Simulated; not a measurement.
Program: an electronic-structure code.

The input (input.yaml):

```yaml
accuracy: low
crystal:
  lattice:
    - [7.131527, 0.0, 0.0]
    - [0.0, 7.131527, 0.0]
    - [0.0, 0.0, 7.131527]
  atoms:
    - { symbol: O, position: [0.58623094, 0.12849599, 0.06190165] }
    - { symbol: H, position: [0.62793013, 0.25744055, 0.03553985] }
    - { symbol: H, position: [0.61304728, 0.04420072, -0.05043243] }
    - { symbol: O, position: [0.27938261, 0.63250227, 0.5186765] }
    - { symbol: H, position: [0.35571439, 0.72657203, 0.44582345] }
    - { symbol: H, position: [0.205448, 0.57176723, 0.41962279] }
    - { symbol: O, position: [-0.07472001, 0.11195839, 0.36859835] }
    - { symbol: H, position: [-0.17601238, 0.08163898, 0.2785696] }
    - { symbol: H, position: [-0.14519729, 0.09990708, 0.49332208] }
    - { symbol: O, position: [1.07510293, 0.44266012, 0.25739991] }
    - { symbol: H, position: [1.00980102, 0.32740608, 0.30843236] }
    - { symbol: H, position: [1.13787448, 0.37335419, 0.14889868] }
    - { symbol: O, position: [0.40243159, -0.05576783, 0.39552785] }
    - { symbol: H, position: [0.27565542, -0.01509314, 0.40943666] }
    - { symbol: H, position: [0.44699431, 0.00706694, 0.28484275] }
    - { symbol: O, position: [0.4637264, 0.40676553, 0.73268525] }
    - { symbol: H, position: [0.41642745, 0.50585369, 0.65227437] }
    - { symbol: H, position: [0.48858448, 0.30575157, 0.64514072] }
    - { symbol: O, position: [0.24493225, 0.25490674, 0.99261874] }
    - { symbol: H, position: [0.30649184, 0.33512322, 0.89133962] }
    - { symbol: H, position: [0.36342274, 0.18768087, 1.03283753] }
    - { symbol: O, position: [0.68510743, 0.96211737, 0.77886768] }
    - { symbol: H, position: [0.61985571, 0.86290692, 0.70839381] }
    - { symbol: H, position: [0.84145559, 0.93465196, 0.78614706] }
    - { symbol: "N", position: [0.0332795, 0.86787833, 0.83727322] }
    - { symbol: H, position: [0.07315426, 0.96517173, 0.94253004] }
    - { symbol: H, position: [0.01423342, 0.74133413, 0.91007054] }
    - { symbol: H, position: [0.14613768, 0.84665299, 0.74850824] }
basis:
  ecutwfc: 420.0
kpoints:
  mp_grid: { grid: [1, 1, 1] }
hamiltonian:
  xc: pbesol
scf:
  occupations: { method: fermi_dirac, width: 0.02 }
  lower_state_search: "off"
  max_iter: 70
md:
  timestep: 0.5
  n_steps: 25
  ensemble: nve
  temperature: 30000.0
  initial_velocities: maxwell_boltzmann
  seed: 404542
```

Launched with:

```bash
$ dft run input.yaml --threads 1 --pin off --max-ram 3072MiB --backend cpu --events-out ev --progress --plain --runs-dir out
```

Q: Is this a sound run?

A: The starting temperature is far beyond what bonds survive. The program accepted the input, but its numbers aren't properties of this system. All steps were run.

```
md step     0: t =     0.00 fs  T = 30000.0 K  F+E_penalty+E_count = -5167.31361537 eV  E_kin = 104.700599 eV  conserved = -5062.61301623 eV  (9 SCF iters)
md step     1: t =     0.50 fs  T = 29000.0 K  F+E_penalty+E_count = -5163.86481562 eV  E_kin = 101.210661 eV  conserved = -5062.65415494 eV  (9 SCF iters)
md step     2: t =     1.00 fs  T = 26572.6 K  F+E_penalty+E_count = -5154.78417380 eV  E_kin = 92.738899 eV  conserved = -5062.04527468 eV  (10 SCF iters)
md step     3: t =     1.50 fs  T = 25035.8 K  F+E_penalty+E_count = -5149.08509453 eV  E_kin = 87.375540 eV  conserved = -5061.70955431 eV  (9 SCF iters)
md step     4: t =     2.00 fs  T = 25298.6 K  F+E_penalty+E_count = -5150.78038811 eV  E_kin = 88.292650 eV  conserved = -5062.48773789 eV  (10 SCF iters)
md step     5: t =     2.50 fs  T = 25165.9 K  F+E_penalty+E_count = -5150.35763297 eV  E_kin = 87.829468 eV  conserved = -5062.52816465 eV  (11 SCF iters)
md step     6: t =     3.00 fs  T = 23951.5 K  F+E_penalty+E_count = -5145.76162182 eV  E_kin = 83.591367 eV  conserved = -5062.17025480 eV  (21 SCF iters)
md step     7: t =     3.50 fs  T = 22646.8 K  F+E_penalty+E_count = -5141.06709936 eV  E_kin = 79.037837 eV  conserved = -5062.02926284 eV  (22 SCF iters)
md step     8: t =     4.00 fs  T = 21847.1 K  F+E_penalty+E_count = -5138.31201253 eV  E_kin = 76.246656 eV  conserved = -5062.06535658 eV  (18 SCF iters)
md step     9: t =     4.50 fs  T = 21382.5 K  F+E_penalty+E_count = -5136.75721583 eV  E_kin = 74.625332 eV  conserved = -5062.13188367 eV  (20 SCF iters)
md step    10: t =     5.00 fs  T = 20941.2 K  F+E_penalty+E_count = -5135.21203939 eV  E_kin = 73.085215 eV  conserved = -5062.12682410 eV  (21 SCF iters)
md step    11: t =     5.50 fs  T = 20430.4 K  F+E_penalty+E_count = -5133.39911162 eV  E_kin = 71.302621 eV  conserved = -5062.09649081 eV  (23 SCF iters)
md step    12: t =     6.00 fs  T = 19917.6 K  F+E_penalty+E_count = -5131.59937419 eV  E_kin = 69.512978 eV  conserved = -5062.08639577 eV  (26 SCF iters)
md step    13: t =     6.50 fs  T = 19459.3 K  F+E_penalty+E_count = -5129.98109679 eV  E_kin = 67.913188 eV  conserved = -5062.06790892 eV  (17 SCF iters)
md step    14: t =     7.00 fs  T = 19134.2 K  F+E_penalty+E_count = -5128.80865635 eV  E_kin = 66.778582 eV  conserved = -5062.03007469 eV  (12 SCF iters)
md step    15: t =     7.50 fs  T = 19055.0 K  F+E_penalty+E_count = -5128.52507647 eV  E_kin = 66.502219 eV  conserved = -5062.02285707 eV  (13 SCF iters)
md step    16: t =     8.00 fs  T = 19233.4 K  F+E_penalty+E_count = -5129.19640399 eV  E_kin = 67.124847 eV  conserved = -5062.07155713 eV  (19 SCF iters)
md step    17: t =     8.50 fs  T = 19529.5 K  F+E_penalty+E_count = -5130.27329881 eV  E_kin = 68.158224 eV  conserved = -5062.11507508 eV  (17 SCF iters)
md step    18: t =     9.00 fs  T = 19809.8 K  F+E_penalty+E_count = -5131.25426892 eV  E_kin = 69.136640 eV  conserved = -5062.11762852 eV  (18 SCF iters)
md step    19: t =     9.50 fs  T = 20065.6 K  F+E_penalty+E_count = -5132.13705545 eV  E_kin = 70.029206 eV  conserved = -5062.10784904 eV  (17 SCF iters)
md step    20: t =    10.00 fs  T = 20326.9 K  F+E_penalty+E_count = -5133.07032844 eV  E_kin = 70.941194 eV  conserved = -5062.12913398 eV  (18 SCF iters)
md step    21: t =    10.50 fs  T = 20524.0 K  F+E_penalty+E_count = -5133.79201525 eV  E_kin = 71.629127 eV  conserved = -5062.16288826 eV  (11 SCF iters)
md step    22: t =    11.00 fs  T = 20542.9 K  F+E_penalty+E_count = -5133.84936795 eV  E_kin = 71.695012 eV  conserved = -5062.15435640 eV  (11 SCF iters)
md step    23: t =    11.50 fs  T = 20394.2 K  F+E_penalty+E_count = -5133.29163202 eV  E_kin = 71.176084 eV  conserved = -5062.11554776 eV  (12 SCF iters)
md step    24: t =    12.00 fs  T = 20215.6 K  F+E_penalty+E_count = -5132.63493739 eV  E_kin = 70.552800 eV  conserved = -5062.08213714 eV  (14 SCF iters)
md step    25: t =    12.50 fs  T = 20129.0 K  F+E_penalty+E_count = -5132.34185891 eV  E_kin = 70.250705 eV  conserved = -5062.09115437 eV  (16 SCF iters)
```

The PBEsol dynamics run behind this (28 atoms in its input) took 84 s (wall time) on one thread of Intel Xeon Platinum 8488C (Sapphire Rapids), with a peak memory of 0.46 GiB. The host was shared with other jobs. The program was a development build.
